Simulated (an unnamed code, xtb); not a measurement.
One start relaxed at several levels (xtb for GFN2-xTB, else the unnamed code in def2-TZVP with def2 ECPs; the unnamed code runs restricted): Sn(Me)2Cl2 (intended: SMILES [CH3][Sn]([CH3])([Cl])[Cl]), torsions set: C1-Sn2-C3-H9 = 60 deg, H6-C1-Sn2-C3 = 90 deg.

```xyz
11

C      1.1777     0.6038    -1.4729
Sn     0.0268    -0.6309    -0.0415
C     -1.2068     0.3179     1.5349
Cl     1.5164    -2.0764     1.0198
Cl    -1.3690    -2.0184    -1.2919
H      2.1610     0.7857    -1.0622
H      0.6580     1.5414    -1.6189
H      1.2483     0.0706    -2.4111
H     -1.9549     0.9394     1.0575
H     -0.5704     0.9244     2.1687
H     -1.6874    -0.4576     2.1180
```
Charge 0, spin multiplicity 1.

Bonds are judged by distance (1.2 times the sum of covalent radii, 1.32 for bridging hydrogen, 1.5 where pieces are held stiffly; atoms across a flat four-ring of two O, N, S or halogen bridges, and doubly bridged s-block atoms, are not joined).

| level | first stationary point | lowering from it (kcal/mol) | final structure | point group | Cl–Sn bonds (Å) | C–Sn bonds (Å) | C–H bonds (Å) | lowest mode (cm⁻¹) | rough cost (core-s, shared machine) |
|---|---|---|---|---|---|---|---|---|---|
| GFN2-xTB | minimum | 0.0 | same bonds | C2 | 2.332 | 2.215 | 1.083 to 1.084 | 35 | - |
| PBE | minimum | 0.0 | same bonds | C2v | 2.362 | 2.147 | 1.096 to 1.097 | 68 | 400 |
| PBE0 | minimum | 0.0 | same bonds | C2v | 2.336 | 2.123 | 1.089 to 1.090 | 72 | 800 |
